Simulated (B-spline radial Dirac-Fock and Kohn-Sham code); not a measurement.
Subshell cross sections of Es³⁺, photon energy 150 eV

System: the Es³⁺ ion, configuration [Rn] 5f9 6d1 (an excited configuration).

Level of theory: a relativistic central-field model (Hartree-Slater potential of the initial state, Latter tail, multipole expansion of the photon field, Dirac-Fock thresholds); a radial finite-basis atomic code. The asymmetry parameter β is from the dipole term alone. Kinetic energies are from the vacuum level. Open shells are spread statistically over j, without multiplet splitting.

```tsv
subshell	electrons	binding (eV)	kinetic (eV)	σ (kb)	β
5f5/2	3.86	44.83	105.2	1650	0.73
5f7/2	5.14	42.81	107.2	?	?
6s	2	100.6	49.36	59.4	-0.71
6p1/2	2	73.32	76.68	175	1.41
6p3/2	4	57.13	92.87	156	-0.21
6d3/2	0.4	29.49	120.5	6.52	1.84
6d5/2	0.6	28.66	121.3	7.79	1.49
```

Question: What are σ and β for 5f7/2?

Answer: σ = 1880 kb, the largest of all subshells and 48 % of the total, and β = 0.82.

At such low photon energies correlation between channels can change these cross sections by tens of per cent.

Values without a named source are computed, but for edge energies of neutral atoms, which are taken from tables.
